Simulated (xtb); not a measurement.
xtb input (GFN2-xTB) for a single point on triplet AuCl, an excited state (the ground state is a closed-shell singlet), at a B3LYP-D3(BJ)/def2-TZVP geometry:

```bash
xtb mol.xyz --gfn 2 --sp --chrg 0 --uhf 2
```
mol.xyz:
```
2

Au    -0.00000000    -0.00000000    -0.42427293
Cl     0.00000000     0.00000000     1.97162127
```

Output:

```
-----------------------------------------------------------
     |                   =====================                   |
     |                           x T B                           |
     |                   =====================                   |
     |                         S. Grimme                         |
     |          Mulliken Center for Theoretical Chemistry        |
     |                    University of Bonn                     |
      -----------------------------------------------------------

   xtb is free software: you can redistribute it and/or modify it under
   the terms of the GNU Lesser General Public License as published by
   the Free Software Foundation, either version 3 of the License, or
   (at your option) any later version.

   xtb is distributed in the hope that it will be useful,
   but WITHOUT ANY WARRANTY; without even the implied warranty of
   MERCHANTABILITY or FITNESS FOR A PARTICULAR PURPOSE.  See the
   GNU Lesser General Public License for more details.

   Cite this work as:
   * C. Bannwarth, E. Caldeweyher, S. Ehlert, A. Hansen, P. Pracht,
     J. Seibert, S. Spicher, S. Grimme, WIREs Comput. Mol. Sci., 2020, 11,
     e01493. DOI: 10.1002/wcms.1493

   for GFN2-xTB:
   * C. Bannwarth, S. Ehlert and S. Grimme., J. Chem. Theory Comput., 2019,
     15, 1652-1671. DOI: 10.1021/acs.jctc.8b01176
   for GFN1-xTB:
   * S. Grimme, C. Bannwarth, P. Shushkov, J. Chem. Theory Comput., 2017,
     13, 1989-2009. DOI: 10.1021/acs.jctc.7b00118
   for GFN0-xTB:
   * P. Pracht, E. Caldeweyher, S. Ehlert, S. Grimme, ChemRxiv, 2019, preprint.
     DOI: 10.26434/chemrxiv.8326202.v1
   for GFN-FF:
   * S. Spicher and S. Grimme, Angew. Chem. Int. Ed., 2020, 59, 15665-15673.
     DOI: 10.1002/anie.202004239

   for ALPB and GBSA implicit solvation:
   * S. Ehlert, M. Stahn, S. Spicher, S. Grimme, J. Chem. Theory Comput.,
     2021, 17, 4250-4261. DOI: 10.1021/acs.jctc.1c00471

   for ddCOSMO and CPCM-X implicit solvation:
   * M. Stahn, S. Ehlert, S. Grimme, J. Phys. Chem. A,
     2023, XX, XXXX-XXXX. DOI: 10.1021/acs.jpca.3c04382

   for DFT-D4:
   * E. Caldeweyher, C. Bannwarth and S. Grimme, J. Chem. Phys., 2017,
     147, 034112. DOI: 10.1063/1.4993215
   * E. Caldeweyher, S. Ehlert, A. Hansen, H. Neugebauer, S. Spicher,
     C. Bannwarth and S. Grimme, J. Chem. Phys., 2019, 150, 154122.
     DOI: 10.1063/1.5090222
   * E. Caldeweyher, J.-M. Mewes, S. Ehlert and S. Grimme, Phys. Chem. Chem. Phys.
     2020, 22, 8499-8512. DOI: 10.1039/D0CP00502A

   for sTDA-xTB:
   * S. Grimme and C. Bannwarth, J. Chem. Phys., 2016, 145, 054103.
     DOI: 10.1063/1.4959605

   in the mass-spec context:
   * V. Asgeirsson, C. Bauer and S. Grimme, Chem. Sci., 2017, 8, 4879.
[...]
        14                          0.0170934               0.4651
        15                          0.0180656               0.4916
       ...                                ...                  ...
        18                          0.2673937               7.2762
      -------------------------------------------------------------
                  HL-Gap            0.2750843 Eh            7.4854 eV
             Fermi-level           -0.2933000 Eh           -7.9811 eV

 transition dipole moment (au) for excitation:           9          10
     X       Y       Z
   0.1681   0.0002  -0.0000  total (au/Debye):    0.168   0.427
 dE (eV)             :    3.609
 oscillator strength :  0.35317E-02

 SCC (total)                   0 d,  0 h,  0 min,  0.003 sec
 SCC setup                      ...        0 min,  0.000 sec (  1.761%)
 Dispersion                     ...        0 min,  0.000 sec (  0.659%)
 classical contributions        ...        0 min,  0.000 sec (  0.312%)
 integral evaluation            ...        0 min,  0.000 sec ( 12.790%)
 iterations                     ...        0 min,  0.002 sec ( 51.707%)
 molecular gradient             ...        0 min,  0.000 sec ( 13.779%)
 printout                       ...        0 min,  0.001 sec ( 18.664%)

         :::::::::::::::::::::::::::::::::::::::::::::::::::::
         ::                     SUMMARY                     ::
         :::::::::::::::::::::::::::::::::::::::::::::::::::::
         :: total energy              -8.299353299467 Eh    ::
         :: gradient norm              0.033263780783 Eh/a0 ::
         :: HOMO-LUMO gap              7.485424987919 eV    ::
         ::.................................................::
         :: SCC energy                -8.299870343878 Eh    ::
         :: -> isotropic ES            0.015945963910 Eh    ::
         :: -> anisotropic ES         -0.001022147050 Eh    ::
         :: -> anisotropic XC          0.000906182952 Eh    ::
         :: -> dispersion             -0.000873048650 Eh    ::
         :: repulsion energy           0.000517044411 Eh    ::
         :: add. restraining           0.000000000000 Eh    ::
         :: total charge               0.000000000585 e     ::
         :::::::::::::::::::::::::::::::::::::::::::::::::::::

           -------------------------------------------------
          |                Property Printout                |
           -------------------------------------------------

    * Orbital Energies and Occupations

         #    Occupation            Energy/Eh            Energy/eV
      -------------------------------------------------------------
         1        2.0000           -1.0617327             -28.8912
         2        2.0000           -0.4802168             -13.0674
         3        2.0000           -0.4501939             -12.2504
         4        2.0000           -0.4501939             -12.2504
Note: The following floating-point exceptions are signalling: IEEE_UNDERFLOW_FLAG IEEE_DENORMAL
normal termination of xtb
         5        2.0000           -0.4416708             -12.0185
         6        2.0000           -0.4416708             -12.0185
         7        1.7465           -0.4291638             -11.6781
         8        1.6268           -0.4286301             -11.6636
         9        1.6268           -0.4286301             -11.6636
        10        1.0000           -0.2960044              -8.0547 (HOMO)
        11                         -0.0209201              -0.5693 (LUMO)
        12                         -0.0209201              -0.5693
        13                          0.0170934               0.4651
        14                          0.0170934               0.4651
        15                          0.0180656               0.4916
        16                          0.0180656               0.4916
        17                          0.0245684               0.6685
        18                          0.2673937               7.2762
      -------------------------------------------------------------
                  HL-Gap            0.2750843 Eh            7.4854 eV
             Fermi-level           -0.2933000 Eh           -7.9811 eV

     #   Z          covCN         q      C6AA      α(0)
     1  79 Au       0.845     0.215   277.838    31.960
     2  17 Cl       0.845    -0.215   105.872    15.741

 Mol. C6AA /au·bohr⁶  :        722.440824
 Mol. C8AA /au·bohr⁸  :      53187.532791
 Mol. α(0) /au        :         47.700427

Wiberg/Mayer (AO) data.
largest (>0.10) Wiberg bond orders for each atom

 ---------------------------------------------------------------------------
     #   Z sym  total        # sym  WBO       # sym  WBO       # sym  WBO
 ---------------------------------------------------------------------------
     1  79 Au   0.698 --     2 Cl   0.698
     2  17 Cl   0.698 --     1 Au   0.698
 ---------------------------------------------------------------------------

Topologies differ in total number of bonds
Writing topology from bond orders to xtbtopo.mol

molecular dipole:
                 x           y           z       tot (Debye)
 q only:        0.000       0.000      -0.973
   full:        0.000      -0.000      -0.483       1.226
molecular quadrupole (traceless):
                xx          xy          yy          xz          yz          zz
 q only:        1.423       0.000       1.423       0.000       0.000      -2.846
  q+dip:        1.796       0.000       1.796      -0.000      -0.000      -3.592
   full:        1.989       0.000       1.989      -0.000      -0.000      -3.978

           -------------------------------------------------
          | TOTAL ENERGY               -8.299353299467 Eh   |
          | GRADIENT NORM               0.033263780783 Eh/α |
          | HOMO-LUMO GAP               7.485424987919 eV   |
           -------------------------------------------------

------------------------------------------------------------------------
------------------------------------------------------------------------
 total:
 SCF:
```
